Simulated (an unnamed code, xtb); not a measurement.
Molecule: AlI, charge 0, multiplicity 1. SMILES: [Al][I]

Atoms: Al1, I2. Bonds: Al1-I2.

Optimised bond lengths (Å) and angles (degrees) at several levels: GFN-FF with xtb; GFN1-xTB with xtb; GFN2-xTB with xtb; SVWN5/def2-TZVP with the unnamed code; PBE/def2-TZVP with the unnamed code; r2SCAN/def2-TZVP with the unnamed code; PBE0/def2-TZVP with the unnamed code.

```tsv
coordinate	GFN-FF	GFN1-xTB	GFN2-xTB	SVWN5/def2-TZVP	PBE/def2-TZVP	r2SCAN/def2-TZVP	PBE0/def2-TZVP
Al1-I2	___	2.600	2.552	2.536	2.570	2.553	2.552
```

Some entries are withheld; supply them.


- Al1-I2, GFN-FF: 2.516
